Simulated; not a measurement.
Sr3+, 35 electrons, occupied as [Ar] 3d10 4s2 4p3 5p2 (not the ground configuration). Method: scalar-relativistic Kohn-Sham, r2SCAN, spin-polarised, spherical densities, finite nucleus; open shells are filled with parallel spins first (spin-orbit coupling, left out, can overturn this in heavy ions); meta-GGA in the generalised Kohn-Sham scheme; Fermi nuclear charge, rms radius 4.224 fm; computed with a radial shooting solver on a logarithmic mesh with Libxc functionals.

Local quantities along the radius. ELF = 1/(1 + alpha^2) is the electron localisation function; alpha = (tau - tau_W)/tau_unif compares the Pauli kinetic energy density with that of the uniform gas (summed over spins). tau is taken from the large components.

r (bohr),ELF,alpha
0.001764,1.000,0.02034
0.002334,1.000,0.02083
0.003113,1.000,0.02199
0.004119,0.999,0.02399
0.005494,0.999,0.02741
0.007269,0.999,0.03288
0.009695,0.998,0.04246
0.01283,0.997,0.05928
0.01711,0.991,0.09340
0.02264,0.973,0.1659
0.03019,0.893,0.3465
0.03995,0.630,0.7658
0.05328,0.333,1.417
0.0705,0.349,1.366
0.09403,0.625,0.7747
0.1244,0.780,0.5316
0.1659,0.665,0.7104
0.2196,0.304,1.512
0.2928,0.381,1.274
0.3875,0.719,0.6245
0.5168,0.764,0.5556
0.6893,0.476,1.049
0.912,0.228,1.839
1.216,0.659,0.7192
1.609,0.700,0.6547
2.147,0.073,3.570
2.84,0.364,1.322
3.788,0.680,0.6868
5.012,0.368,1.311
6.685,0.022,6.685
8.845,0.000,90.61

On this mesh the ELF has minima near r = 0.062, 0.25, 0.91, 2.1 bohr, which separate the shells, and maxima near 0.12 (0.78), 0.45 (0.78), 1.4 (0.78), 3.8 (0.68).

Run time: the calculation behind this took 0.15 s (wall time) on one thread (processor not recorded).
